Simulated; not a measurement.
Results of a calculation; reference values are marked as such.
Q: All-electron atom: Fr83+ in [He] 2s2 (the NIST ground configuration). Level of theory: scalar-relativistic Kohn-Sham, BLYP, spin-polarised, spherical densities, finite nucleus; Fermi nuclear charge, rms radius 5.6951 fm (a radial shooting solver on a logarithmic mesh with Libxc functionals). Some entries of the table are withheld. Estimate them.

orbital,occ.,eigenvalue (hartree),r(max) (bohr)
1s,2,(1),(2)
2s,2,(3),0.05130
2p,0,-937.1949,(4)
3s,0,(5),(6)

A: 
(1) 1s eigenvalue (hartree): -4135.437
(2) 1s r(max) (bohr): 0.008941
(3) 2s eigenvalue (hartree): -1035.979
(4) 2p r(max) (bohr): 0.04273
(5) 3s eigenvalue (hartree): -442.6067
(6) 3s r(max) (bohr): 0.1356

The calculation behind this took 0.07 s of wall time on one thread (processor not recorded).
